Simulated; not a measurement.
Values are calculated unless marked as measured or tabulated.
All-electron atom: Pd+ in [Kr] 4d8 5s1 (not the ground configuration).

Code: a radial shooting solver on a logarithmic mesh with Libxc functionals. Model: scalar-relativistic Kohn-Sham, BLYP, spin-polarised, spherical densities, finite nucleus; open shells are filled with parallel spins first (spin-orbit coupling, left out, can overturn this in heavy ions); Fermi nuclear charge, rms radius 4.5318 fm.

Energy parts (eV):
total: -137306.206
kinetic: 142423.838
electron-nucleus: -331093.266
Hartree: 55279.936
exchange-correlation: -3916.715

Orbitals (lengths in bohr, moments of r in powers of bohr; <r^-3> diverges for s and p1/2; r(90%) holds 90 % of the orbital's charge):
| orbital | occ. | eigenvalue (eV) | r(90%) | <r^-3> |
|---|---|---|---|---|
| 1s up | 1 | -24185.07 | 0.0571 | - |
| 1s down | 1 | -24185.05 | 0.0571 | - |
| 2s up | 1 | -3544.864 | 0.214 | - |
| 2s down | 1 | -3544.506 | 0.214 | - |
| 2p up | 3 | -3180.180 | 0.196 | 3505 |
| 2p down | 3 | -3179.903 | 0.196 | 3506 |
| 3s up | 1 | -651.7982 | 0.559 | - |
| 3s down | 1 | -651.5954 | 0.559 | - |
| 3p up | 3 | -531.9745 | 0.571 | 618.3 |
| 3p down | 3 | -531.7468 | 0.570 | 618.2 |
| 3d up | 5 | -341.5771 | 0.567 | 84.17 |
| 3d down | 5 | -341.2415 | 0.567 | 84.16 |
| 4s up | 1 | -101.4221 | 1.37 | - |
| 4s down | 1 | -99.9415 | 1.37 | - |
| 4p up | 3 | -67.0388 | 1.53 | 100.9 |
| 4p down | 3 | -65.5000 | 1.53 | 101.4 |
| 4d up | 5 | -18.4805 | 2.23 | 7.986 |
| 4d down | 3 | -16.9189 | 2.26 | 7.969 |
| 5s up | 1 | -12.9682 | 4.04 | - |
| 5s down | 0 | -11.9106 | 4.18 | - |

The highest occupied level is 5s up at -12.968 eV. The spin density at the nucleus is 21.76 e/bohr^3 (1s 0.06, 2s -0.63, 3s 0.27, 4s -1.10, 5s 23.14).

The calculation behind this took 0.18 s on one thread (processor not recorded).
